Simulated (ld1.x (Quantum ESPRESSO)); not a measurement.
## Pseudopotential generation for Zr (Z = 40): TM, PBEsol, scalar-relativistic.

Input for ld1.x (Quantum ESPRESSO) 7.5:

```
&input
   title='Zr', zed=40., rel=1, dft='PBESOL', iswitch=3,
   config='[Kr] 4d2 5s2 5p0',
   nld=3, rlderiv=3.10, eminld=-6.0, emaxld=5.0, deld=0.02
 /
 &inputp
   pseudotype=2, tm=.true., lloc=2,
   nlcc=.true., rcore=0.65,
   file_pseudopw='Zr.UPF', file_wfcaegen='ae.wfc', file_wfcncgen='nc.wfc', file_beta='beta', file_chi='chi'
 /
3
4S  1  0   2.00   0.00  1.35  1.35  0.0
4P  2  1   6.00   0.00  2.25  2.25  0.0
4D  3  2   2.00   0.00  2.85  2.85  0.0
 &test
   configts(1)='4s2 4p6 4d2 5s2 5p0'
 /
```

Command:

```bash
ld1.x < Zr.in > Zr.out
```

The program printed (shortened: banner, matrices, multipoles, cross overlaps and the repeated all-electron block are left out):

```
Program LD1 v.7.5
     --------------------------- All-electron run ----------------------------

     Zr
     scalar relativistic calculation

     atomic number is 40.00
     dft =PBESOL   lsd =0 sic =0 latt =0  beta=0.20 tr2=1.0E-14
     Exchange-correlation= PBESOL
                           (   1   4  10   8   0   0   0)
     mesh =1225 r(mesh) = 100.59681 a.u. xmin = -7.00 dx = 0.01250
     1 Ry =  13.60569312 eV, c = 137.03599908

     n l     nl                  e(Ry)          e(Ha)          e(eV)
     1 0     1S 1( 2.00)     -1309.2595      -654.6298    -17813.3831
     2 0     2S 1( 2.00)      -181.4208       -90.7104     -2468.3563
     2 1     2P 1( 6.00)      -161.8179       -80.9090     -2201.6449
     3 0     3S 1( 2.00)       -29.7112       -14.8556      -404.2418
     3 1     3P 1( 6.00)       -23.3268       -11.6634      -317.3773
     4 0     4S 1( 2.00)        -4.0024        -2.0012       -54.4555
     4 1     4P 1( 6.00)        -2.3835        -1.1917       -32.4290
     3 2     3D 1(10.00)       -12.8400        -6.4200      -174.6977
     4 2     4D 1( 2.00)        -0.2654        -0.1327        -3.6116
     5 0     5S 1( 2.00)        -0.3281        -0.1641        -4.4645
     5 1     5P 1( 0.00)        -0.1068        -0.0534        -1.4534

     final scf error:  9.9E-15 reached in  24 iterations

     Etot =   -7192.968336 Ry,   -3596.484168 Ha,  -97865.319830 eV

     Ekin =    7395.350392 Ry,    3697.675196 Ha,  100618.867970 eV
     Encl =  -17324.166849 Ry,   -8662.083424 Ha, -235707.297756 eV
     Eh   =    2959.479937 Ry,    1479.739969 Ha,   40265.775833 eV
     Exc  =    -223.631817 Ry,    -111.815909 Ha,   -3042.665877 eV

     normalization and overlap integrals

     s(1S/1S) =  1.000000  <r> =   0.0371  <r2> =    0.0019  r(max) =   0.0241
     s(2S/2S) =  1.000000  <r> =   0.1627  <r2> =    0.0312  r(max) =   0.1368
     s(2P/2P) =  1.000000  <r> =   0.1418  <r2> =    0.0246  r(max) =   0.1093
     s(3S/3S) =  1.000000  <r> =   0.4588  <r2> =    0.2414  r(max) =   0.4060
     s(3P/3P) =  1.000000  <r> =   0.4624  <r2> =    0.2492  r(max) =   0.4010
     s(4S/4S) =  1.000000  <r> =   1.2127  <r2> =    1.6688  r(max) =   1.0764
     s(4P/4P) =  1.000000  <r> =   1.3690  <r2> =    2.1534  r(max) =   1.1748
     s(3D/3D) =  1.000000  <r> =   0.4527  <r2> =    0.2479  r(max) =   0.3451
     s(4D/4D) =  1.000000  <r> =   2.2978  <r2> =    6.6186  r(max) =   1.6058
     s(5S/5S) =  1.000000  <r> =   3.7097  <r2> =   15.7075  r(max) =   3.1538
     s(5P/5P) =  1.000000  <r> =   5.1028  <r2> =   30.3280  r(max) =   4.1005

     ------------------------ End of All-electron run ------------------------

     --------------------- Generating NC pseudopotential ---------------------

      Generating local pot.: lloc=2, matching radius rcloc =   2.8500

      Computing core charge for nlcc:

       r > 0.65 : true rho core
       r < 0.65 : rho core = a sin(br)/r    a=  50.23  b=   4.00

      Integrated core pseudo-charge :  13.28

      Wfc   4S  rcut= 1.365  Using Troullier-Martins method

      Wfc   4P  rcut= 2.250  Using Troullier-Martins method

     ------------------- End of pseudopotential generation -------------------

     Computing logarithmic derivative in   3.09532

       Warning: n=1, l=0 expected 0 nodes, found 1
       Setting wfc to zero for this iteration
       (This warning will only be printed once per wavefunction)

     Computing logarithmic derivative in   3.09532
     Computing the partial wave expansion
     R is outside the sphere for l=    0 j= 0.00
     R is outside the sphere for l=    1 j= 0.00
       no projector for channel:   2

     ---------------------- Testing the pseudopotential ----------------------

     Zr
     scalar relativistic calculation

     atomic number is 40.00   valence charge is 12.00
     dft =PBESOL   lsd =0 sic =0 latt =0  beta=0.20 tr2=1.0E-14
     mesh =1225 r(mesh) = 100.59681 xmin = -7.00 dx = 0.01250

     n l     nl             e AE (Ry)        e PS (Ry)    De AE-PS (Ry)
     1 0     4S   1( 2.00)       -4.00241       -4.00244        0.00003
     2 1     4P   1( 6.00)       -2.38349       -2.38349        0.00000
     3 2     4D   1( 2.00)       -0.26544       -0.26545        0.00000
     2 0     5S   1( 2.00)       -0.32814       -0.32889        0.00075
     3 1     5P   1( 0.00)       -0.10682       -0.10587       -0.00095

     eps = 9.2E-15  iter = 15

     Etot =   -7192.968336 Ry,   -3596.484168 Ha,  -97865.319830 eV
     Etotps =  -127.597429 Ry,     -63.798714 Ha,   -1736.051462 eV

     Ekin =      28.213111 Ry,      14.106556 Ha,     383.858934 eV
     Encl =    -185.864596 Ry,     -92.932298 Ha,   -2528.816652 eV
     Ehrt =      73.900436 Ry,      36.950218 Ha,    1005.466650 eV
     Ecxc =     -46.837261 Ry,     -23.418631 Ha,    -637.253406 eV
     (Ecc =     -32.943282 Ry,     -16.471641 Ha,    -448.216189 eV)
     Epseu=       2.990881 Ry,       1.495441 Ha,      40.693012 eV

     ---------------------- End of pseudopotential test ----------------------
```

ld1.x takes every shell without a wave as core, so the model core holds the 5s electrons as well and exchange and correlation see them twice. This cancels in the reference configuration, but the file is broken for other ones, and its errors say nothing about a proper core correction.

Generation and configuration tests took about 1.6 s on one core of a shared server CPU.
